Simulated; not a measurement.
Geometry (Å), basis def2-TZVPD:
```xyz
3

Zn    -0.30828    -0.15208    -0.24022
O      1.02503     0.39965     0.78711
H      1.04814     1.36511     0.90973
```

Output of a run of the program:

```
WARN dft: RAYON_NUM_THREADS=1 ignored (pool sized by the plan → 1); use --threads N
Functional definition: B3LYP
integrals: 0.03 GiB planned
772 factors; their error is unknown
mean field: 0.38 GiB planned
mean field evaluation 1: about -50388.2058 eV, gradient 1.5e2 eV
mean field evaluation 2: about -50085.9991 eV, gradient 2.6e2 eV
mean field evaluation 4: about -50457.9715 eV, gradient 9.8e0 eV
mean field evaluation 8: about -50458.3443 eV, gradient 4.1e-2 eV
mean field evaluation 16: about -50458.4217 eV, gradient 1.8e-5 eV
mean field evaluation 32: about -50457.5392 eV, gradient 1.3e0 eV
mean field -50458.42167302 eV, -1854.3127945369 hartree, gradient 1.8e-5 eV, S^2 0.753846; 3 other end points of the search recorded, 0 dependent functions left out
reference -50458.42184684 eV, -1854.3128009245 hartree; 19, 18 occupied and 81, 82 virtual orbitals, 772 factors
Total energy: -50458.42184684 eV, -1854.3128009245 hartree
```

Problem. Write an input that produces this run.

Solution. Several could match; the one computed here: 
Input:
```yaml
crystal:
  periodic: [false, false, false]
  atoms:
    - {symbol: Zn, position_ang: [-0.30827856, -0.15207599, -0.24021930]}
    - {symbol: O, position_ang: [1.02502665, 0.39964584, 0.78710579]}
    - {symbol: H, position_ang: [1.04814358, 1.36511309, 0.90973271]}
basis:
  gaussian:
    orbitals: def2-TZVPD
hamiltonian:
  xc: {name: B3LYP}
total_charge: 2
magnetization: {spin_polarized: true, initial_magnetization: 1}
```
